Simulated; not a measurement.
Problem. Excited configurations of the einsteinium ion Es3+: one electron is placed in a higher orbital outside [Rn] 5f9. The ground configuration is [Rn] 5f10. Calculated with a radial shooting solver on a logarithmic mesh with Libxc functionals: scalar-relativistic Kohn-Sham, r2SCAN, spin-polarised, spherical densities, finite nucleus; open shells are filled with parallel spins first (spin-orbit coupling, left out, can overturn this in heavy ions); meta-GGA in the generalised Kohn-Sham scheme; Fermi nuclear charge, rms radius 5.85 fm (estimated from 0.836 A^(1/3) + 0.57 fm). Excitation = E - E(ground); binding = E(ion) - E, where the ion is the core of charge +4; n* = 4/sqrt(2 binding) in atomic units, and the quantum defect is n - n*.

| outer orbital | excitation (eV) | binding (eV) | n* | quantum defect | eigenvalue (eV) | <r> (bohr) |
|---|---|---|---|---|---|---|
| 6d | 9.605 | 30.192 | 2.685 | 3.315 | -25.527 | 2.207 |
| 6f | 26.192 | 13.605 | 4.000 | 2.000 | -11.531 | 4.467 |
| 7s | 9.869 | 29.928 | 2.697 | 4.303 | -26.881 | 2.878 |
| 7f | 30.939 | 8.857 | 4.958 | 2.042 | -7.735 | 7.808 |

Estimate the row for 7p.

Solution. excitation (eV) 17.532; binding (eV) 22.265; n* 3.127; quantum defect 3.873; eigenvalue (eV) -19.890; <r> (bohr) 3.610. The Delta-SCF ionisation energy is 39.796 eV (NIST Atomic Spectra Database: 38.8 eV, semi-empirical). Self-interaction in the functional shifts the binding energies and quantum defects, so they are the method's values and not measured ones. Open shells are spherical and high-spin; term and fine-structure splittings are not resolved. Spin-orbit splitting is averaged out at the scalar-relativistic level.

Run times: 7 timed runs behind this needed 0.28 to 0.37 s of wall time each (median 0.3 s), on one thread (processor not recorded).
